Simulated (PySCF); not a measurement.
## Frontier orbitals and the lowest excitations

Compound: C₂H₅FSe.
Z-matrix (Å and degrees, PBE0-D3(BJ)/def2-SVP geometry), rows numbered from 1:
```
F 
C   1  1.3728
C   2  1.5106  1  109.70
Se  3  1.9504  2  112.42  1  -177.30
H   2  1.1041  1  108.66  3   121.15
H   2  1.1029  1  109.12  3  -121.17
H   3  1.0989  2  111.29  1    59.13
H   3  1.1002  2  110.26  1   -60.25
H   4  1.4716  3   94.98  2   -69.41
```

The calculation used TDDFT B3LYP/def2-SVPD, vertical, gas phase, core orbitals frozen in the response in PySCF. The B3LYP/def2-SVPD calculation is non-relativistic and has no spin–orbit coupling, an omission that weighs most on selenium.

Kohn–Sham orbitals with the atoms that hold most of them (Löwdin shares over 4%, at most four atoms; ? is withheld):

| orbital | ε (eV) | atoms |
| --- | --- | --- |
| HOMO-3 | -10.12 | F1 39%, C2 17%, C3 16%, Se4 13% |
| HOMO-2 | -9.54 | F1 37%, C2 24%, H6 12%, H5 10% |
| HOMO-1 | -9.20 | ? |
| HOMO | -6.69 | ? |
| LUMO | -0.63 | Se4 56%, H9 16%, C3 11%, C2 5% |
| LUMO+1 | -0.20 | Se4 63%, H9 15%, C3 12% |
| LUMO+2 | 0.76 | Se4 66%, H8 10%, H5 6%, C3 6% |

**Question.** Give the leading atoms of the HOMO.

**Answer.** Se4 (bonded to C and H) 77%; C3 (bonded to C, Se and 2 H) 10%; H9 (bonded to Se) 6%.

**Question.** Give the leading atoms of the HOMO-1.

**Answer.** Se4 (bonded to C and H) 51%; C3 (bonded to C, Se and 2 H) 20%; F1 (bonded to C) 12%; H9 (bonded to Se) 7%.

**Question.** How does S1 compare with the orbital gap of 6.06 eV?

**Answer.** S1 is at 4.82 eV (f = 0.0032), 1.23 eV below the gap, made of HOMO→LUMO (98%). Without the coupling terms of the response equations the lowest excitation would equal the gap.

**Question.** Give energy, strength and leading configuration of S1 and S2, and follow the Löwdin shares of the leading atoms from the occupied to the empty orbital.

**Answer.** 
- S1 (4.82 eV, f 0.0032), HOMO→LUMO (98%): Se4 77% → 56%, C3 10% → 11%, H9 6% → 16%
- S2 (5.46 eV, f 0.035), HOMO→LUMO+1 (99%): Se4 77% → 63%, C3 10% → 12%, H9 6% → 15%

Löwdin shares depend on the basis, the more so with diffuse functions.

One conformer stands for the species.

Time and hardware: the TDDFT B3LYP/def2-SVPD run behind this (9 atoms in its input) took 16 s on one thread (processor not recorded).
